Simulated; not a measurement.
PBE exchange is replaced step by step with exact exchange (0 % is PBE, 25 % PBE0; no dispersion term), basis def2-SVP. System: Co(PH2)(CO)4 (C₄H₂CoO₄P). Total charge 0; singlet. Geometry: r2SCAN-D4/def2-SVP, each spin state at its own.

Geometry of the singlet:

```xyz
12

Co    0.384   -0.087   -0.088
P    -1.780    0.869   -0.415
H    -2.580   -0.269   -0.072
H    -1.969    1.448    0.882
C     1.959   -0.828    0.238
O     2.977   -1.309    0.452
C     0.046   -0.966   -1.610
O    -0.186   -1.529   -2.582
C    -0.354   -0.618    1.435
O    -0.810   -0.975    2.429
C     0.974    1.592   -0.276
O     1.340    2.673   -0.394
```

At PBE with 40 % exact exchange/def2-SVP the charge 0 triplet is spin-contaminated (final ⟨S²⟩ up to 2.14, 2.00 for a pure state).

```tsv
exact exchange (%)	HOMO (eV)	LUMO (eV)	gap (eV)	triplet − singlet (kJ/mol)
10	-6.43	-2.30	4.13	160.4
15	-6.64	-2.05	4.59	154.7
40	-7.64	-0.77	6.88	118.4
```

Timing: 6 timed runs behind this (inputs of 12 atoms) needed 6 to 14 s of wall time each (median 9.5 s), on 2 threads of AMD EPYC 7R13. The hosts were shared, so the times are rough. The program was a development build.
